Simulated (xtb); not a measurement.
The aim was a calculation of Cl5Ta (SMILES [Cl][Ta]([Cl])([Cl])([Cl])[Cl]), singlet, at a GFN2-xTB geometry (such geometries of metal compounds can be far from the true shape), atoms displaced at random by about 0.06 Å a coordinate with xtb 6.7.1 with GFN2-xTB.

Input for xtb:
```
$ xtb mol.xyz --gfn 2 --chrg 0 --uhf 0 --opt --iterations 3 --json

# file mol.xyz
6

Ta     0.00631760     0.10440670    -0.03051176
Cl     1.68857441    -0.59792184     1.61266223
Cl    -1.61288176     0.59591912    -1.51386159
Cl     0.38220035     2.21105214     0.59102280
Cl     1.23288888    -0.98715319    -1.65508012
Cl    -1.51535691    -1.25630477     1.14558856
```

What the program printed (banner, timings and long lists left out):

```
          :  Broyden damping             0.4000000          :
          :  net charge                          0          :
          :  unpaired electrons                  0          :
          ...................................................

 iter      E             dE          RMSdq      gap      omega  full diag
   1    -24.9712911 -0.249713E+02  0.308E+00    2.18       0.0  T
   2    -24.9817669 -0.104758E-01  0.529E+00    2.68       1.0  T
   3    -25.0024519 -0.206850E-01  0.411E+00    2.49       1.0  T

   *** convergence criteria cannot be satisfied within 3 iterations ***

         #    Occupation            Energy/Eh            Energy/eV
      -------------------------------------------------------------
         1        2.0000           -1.1457855             -31.1784
       ...           ...                  ...                  ...
        14        2.0000           -0.4794186             -13.0456
        15        2.0000           -0.4730142             -12.8714
        16        2.0000           -0.4687613             -12.7556
        17        2.0000           -0.4660822             -12.6827
        18        2.0000           -0.4512199             -12.2783
        19        2.0000           -0.4454680             -12.1218
ERROR STOP

Error termination. Backtrace:
        20        2.0000           -0.4450336             -12.1100 (HOMO)
        21                         -0.3536800              -9.6241 (LUMO)
        22                         -0.3475039              -9.4561
        23                         -0.3201605              -8.7120
        24                         -0.3123400              -8.4992
        25                         -0.1650810              -4.4921
       ...                                ...                  ...
        54                          1.3850599              37.6894
      -------------------------------------------------------------
                  HL-Gap            0.0913536 Eh            2.4859 eV
             Fermi-level           -0.3993568 Eh          -10.8671 eV

########################################################################
[ERROR] Program stopped due to fatal error
-3- Single point calculation terminated
-2- xtb_calculator_singlepoint: Electronic structure method terminated
-1- scf: Self consistent charge iterator did not converge
########################################################################

abnormal termination of xtb
```

**Question.** Find the mistake and give the fix.

**Answer.** --iterations 3 is too few SCF cycles. The run doesn't converge: `-1- scf: Self consistent charge iterator did not converge`. Mend: leave the default.
```diff
-$ xtb mol.xyz --gfn 2 --chrg 0 --uhf 0 --opt --iterations 3 --json
+$ xtb mol.xyz --gfn 2 --chrg 0 --uhf 0 --opt --json
```
The mended run converges to -25.00605 Eh.
